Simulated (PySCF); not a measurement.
ClCs (SMILES [Cl][Cs]), singlet, geometry from GFN2-xTB (such geometries of metal compounds can be far from the true shape) (core potentials on Cs); SCAN/def2-SVP run with PySCF.

A correct input:

The PySCF input:
```python
from pyscf import gto, scf, dft

mol = gto.M(
    atom='''
Cs   -0.000000   -0.000000   -0.680243
Cl    0.000000    0.000000    2.200785
''',
    basis='def2-svp',
    ecp={'Cs': 'def2-svp'},
    charge=0,
    spin=0,
    verbose=4,
)

mf = dft.RKS(mol)
mf.xc = 'scan'
mf.kernel()
```

It converges to -480.32880 Eh.

Edit:
```diff
     atom='''
-Cs   -0.000000   -0.000000   -0.680243
-Cl    0.000000    0.000000    2.200785
+Cs   -0.00000000   -0.00000000   -0.68024263
+Cl    0,00000000    0.00000000    2.20078499
 ''',
```

**Question.** What does the program do after this edit?

**Answer.** A coordinate of atom 2 has a decimal comma. The run ends without an error, but with the wrong result: -457.88996 Eh against -480.32880 Eh for the correct input (22.44 Eh). Signs: nuclear repulsion 119.02 Eh in place of 28.10 Eh; electrons on the grid 26.006 in place of 26.000.

Edit:
```diff
 ''',
-    basis='def2-svp',
-    ecp={'Cs': 'def2-svp'},
+    basis='def-svp',
     charge=0,
```

**Question.** Predict the outcome of the edited job.

**Answer.** The basis name is misspelt as def-svp. The program stops before any SCF cycle: `pyscf.lib.exceptions.BasisNotFoundError: def-svp`.

Edit:
```diff
 mf.xc = 'scan'
+mf.max_cycle = 2
 mf.kernel()
```

**Question.** What happens when this is run?

**Answer.** max_cycle is too small for the SCF. The run doesn't converge: `SCF not converged.`.

Edit:
```diff
 ''',
-    basis='def2-svp',
-    ecp={'Cs': 'def2-svp'},
+    basis='6-311g**',
     charge=0,
```

**Question.** What does the program do after this edit?

**Answer.** 6-311G** has no functions for one of the elements. The program stops before any SCF cycle: `pyscf.lib.exceptions.BasisNotFoundError: Basis set not found for Cs in 6-311g**`.
